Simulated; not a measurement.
Computed with an electronic-structure code on PBE0-D4/def2-TZVP structures; ΔE is electronic, products minus reactants. CCSD(T)/CBS is the MP2 limit (def2-TZVPP, def2-QZVPP) plus CCSD(T) − MP2 in def2-TZVPP, frozen cores. DFT in def2-TZVPP. B3LYP here is the variant with VWN-RPA as its local correlation; programs differ in this. HSE06 is defined as in plane-wave codes. One conformer a species, not always the lowest.

Reaction (ligand exchange at the Al–N bond): `[AlH2][N]1C[SiH2]1` + `NC#C[SiH3]` → `[AlH2][NH]C#C[SiH3]` + `C1N[SiH2]1`

`[AlH2][N]1C[SiH2]1`:

```xyz
10

Al    0.361    1.268   -1.485
N     0.022    0.111   -0.197
C     0.206    0.026    1.282
Si   -0.573   -1.375    0.408
H    -0.053    0.851   -2.955
H     1.052    2.647   -1.119
H     1.237   -0.036    1.625
H    -0.394    0.718    1.872
H    -2.037   -1.593    0.451
H     0.179   -2.617    0.117
```

`NC#C[SiH3]`:

```xyz
9

N     1.526   -0.316   -1.875
C     0.687   -0.145   -0.851
C    -0.114   -0.002    0.048
Si   -1.303    0.215    1.389
H     1.972    0.516   -2.229
H     2.146   -1.109   -1.816
H    -1.273    1.624    1.861
H    -0.954   -0.681    2.522
H    -2.688   -0.103    0.950
```

`[AlH2][NH]C#C[SiH3]`:

Cartesian coordinates in Å:
```
Al 0.973 -1.757 2.111
N 0.690 -0.055 1.587
C 0.171 0.332 0.421
C -0.304 0.644 -0.652
Si -1.008 1.122 -2.241
H 1.602 -1.890 3.553
H 0.579 -2.910 1.117
H 0.929 0.716 2.197
H -2.388 0.589 -2.393
H -1.061 2.605 -2.336
H -0.183 0.604 -3.364
```

`C1N[SiH2]1`:

Cartesian coordinates in Å:
```
C -0.708 -0.115 0.612
N -0.511 0.668 -0.645
Si 0.974 -0.016 -0.099
H -1.040 0.481 1.458
H -1.232 -1.066 0.528
H -1.027 0.348 -1.451
H 1.525 -1.230 -0.745
H 2.020 0.931 0.342
```

| level | ΔE (kJ/mol) | difference from CCSD(T)/CBS |
| --- | --- | --- |
| PBE-D4 | 5.9 | -0.6 |
| revPBE-D4 | 5.1 | -1.4 |
| BLYP-D4 | 6.8 | 0.3 |
| B97M-V | 7.0 | 0.5 |
| PBE0-D4 | 7.4 | 0.9 |
| B3LYP-D4 | 8.1 | 1.6 |
| r2SCANh-D4 | 7.2 | 0.7 |
| r2SCAN0-D4 | 7.8 | 1.3 |
| HSE06-D4 | 7.3 | 0.8 |
| BHLYP-D4 | 10.2 | 3.7 |
| CAM-B3LYP-D4 | 8.8 | 2.3 |
| ωB97X-V | 7.9 | 1.4 |
| ωB97M-V | 7.8 | 1.3 |
| B2PLYP | 7.4 | 0.9 |
| PBE-QIDH | 8.1 | 1.6 |
| PBE | 5.0 | -1.5 |
| revPBE | 4.6 | -1.9 |
| r2SCAN | 6.6 | 0.1 |
| PBE0 | 6.6 | 0.1 |
| B3LYP | 6.6 | 0.1 |
| r2SCANh | 7.0 | 0.5 |
| r2SCAN0 | 7.6 | 1.1 |
| HSE06 | 6.5 | 0.0 |
| BHLYP | 8.1 | 1.6 |
| CAM-B3LYP | 7.9 | 1.4 |
| LC-ωPBE | 8.7 | 2.2 |
| RPA@PBE/def2-TZVPP | 6.0 | -0.5 |
| HF/def2-SVP | 15.9 | 9.4 |
| MP2/def2-SVP | 13.2 | 6.7 |
| CCSD(T)/def2-SVP | 11.6 | 5.1 |
| HF/def2-TZVPP | 9.8 | 3.3 |
| SCS-MP2/def2-TZVPP | 8.2 | 1.7 |
| CCSD/def2-TZVPP | 7.3 | 0.8 |
| CCSD(T)/def2-TZVPP | 6.8 | 0.3 |
| HF/def2-QZVPP | 9.9 | 3.4 |
| MP2/def2-QZVPP | 7.9 | 1.4 |
| SCS-MP2/def2-QZVPP | 8.1 | 1.6 |
| HF/CBS(def2) | 9.9 | 3.4 |
| MP2/CBS(def2) | 7.8 | 1.3 |
| CCSD/CBS(def2) | 6.9 | 0.4 |
| CCSD(T)/CBS | 6.5 | 0 |

Largest T1 diagnostic among the species: 0.014.

Leaving LDA and LC-ωPBE aside and taking each functional with its dispersion term where it has one, the values spread over 5.1 kJ/mol, from revPBE-D4 to BHLYP-D4. At CCSD(T), def2-SVP lies +5.1 kJ/mol from the extrapolated value and def2-TZVPP +0.3 kJ/mol.

CCSD(T)/CBS has its own doubt, a few kJ/mol and more with outer-core shells, so smaller differences from it don't rank the levels.

Wall times of runs on species here (8 to 11 atoms): BLYP-D4/def2-TZVPP single point (4 runs), 1.6 to 2.4 s each; PBE-D4/def2-TZVPP single point (4 runs), 2.1 to 2.8 s each; CAM-B3LYP-D4/def2-TZVPP single point (4 runs), 2.4 to 3.7 s each; r2SCANh-D4/def2-TZVPP single point (4 runs), 4.2 to 5 s each; MP2/def2-QZVPP single point (4 runs), 14 to 25 s each; PBE0-D4/def2-TZVP vibrational analysis (4 runs), 72 s to 2.5 min each. They ran on 2 to 4 threads of Arm Neoverse V1 or Intel Xeon 6975P-C. The hosts were shared, so the times are rough. The program was a development build.
